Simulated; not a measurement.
All-electron atom: Db10+ in [Rn] 5f9.

Calculated with a radial shooting solver on a logarithmic mesh with Libxc functionals: scalar-relativistic Kohn-Sham, LDA (Slater exchange, Perdew-Wang correlation), spin-polarised, spherical densities, point nucleus; open shells are filled with parallel spins first (spin-orbit coupling, left out, can overturn this in heavy ions).

Energy parts (eV):
total: -1074089.02
kinetic: 1364820.15
electron-nucleus: -2796396.31
Hartree: 373223.79
exchange-correlation: -15736.64

Orbitals (lengths in bohr, moments of r in powers of bohr; <r^-3> diverges for s and p1/2; r(max) is where P^2 peaks):
orbital  occ.  eigenvalue (eV)    r(max)  <r^-3>      <r>
1s down     1        -162436.4  0.006172       -  0.01100
1s up       1        -162436.3  0.006172       -  0.01100
2s up       1        -32204.71   0.03866       -  0.04620
2s down     1        -32204.63   0.03866       -  0.04620
2p up       3        -25174.25   0.03477   85470  0.04522
2p down     3        -25174.16   0.03477   85470  0.04522
3s up       1        -8597.019    0.1109       -   0.1200
3s down     1        -8595.898    0.1109       -   0.1200
3p up       3        -6704.415    0.1176   21880   0.1279
3p down     3        -6703.212    0.1176   21880   0.1279
3d up       5        -5415.439   0.09690    2101   0.1173
3d down     5        -5414.441   0.09689    2101   0.1173
4s up       1        -2487.682    0.2457       -   0.2567
4s down     1        -2486.854    0.2458       -   0.2567
4p up       3        -1874.180    0.2704    6166   0.2836
4p down     3        -1873.409    0.2704    6165   0.2836
4d up       5        -1383.258    0.2728   553.1   0.2927
4d down     5        -1382.404    0.2728   553.1   0.2927
4f up       7        -903.4214    0.2312   129.1   0.2803
4f down     7        -902.2505    0.2313   129.1   0.2802
5s up       1        -732.5720    0.4943       -   0.5123
5s down     1        -729.3928    0.4938       -   0.5116
5p up       3        -530.8700    0.5589    1699   0.5847
5p down     3        -527.0828    0.5582    1706   0.5841
5d up       5        -355.6180    0.6166   133.5   0.6612
5d down     5        -351.5909    0.6158   133.8   0.6611
6s up       1        -242.0222    0.9820       -    1.030
6s down     1        -239.1363    0.9845       -    1.035
5f up       7        -191.1079    0.6973   22.12   0.7999
5f down     2        -187.2595    0.6971   21.99   0.8037
6p up       3        -183.3106     1.154   397.8    1.217
6p down     3        -181.2849     1.160   388.8    1.225
6d up       0        -130.5155     1.389   27.32    1.477
6d down     0        -129.2941     1.398   26.62    1.489
7s up       0        -113.8201     1.891       -    1.916
7s down     0        -113.1538     1.901       -    1.925

The highest occupied level is 6p down at -181.28 eV. Summed over all electrons, <r^2> = 30.06 bohr^2, which gives a Langevin (diamagnetic) susceptibility term of -23.8 x 10^-6 cm^3/mol. The density falls to 0.001 e/bohr^3 at r = 2.52 bohr. For comparison, the ionisation energy in NIST's Atomic Spectra Database is 196 eV (theoretical). In exact Kohn-Sham theory the highest level is minus the ionisation energy, but local and semilocal functionals leave it too shallow, through self-interaction and a potential that decays too fast; potentials with the right tail come closer. Spin moment in Bohr magnetons: 5.

Run time: the run behind this took 0.36 s of wall time on one thread (processor not recorded).
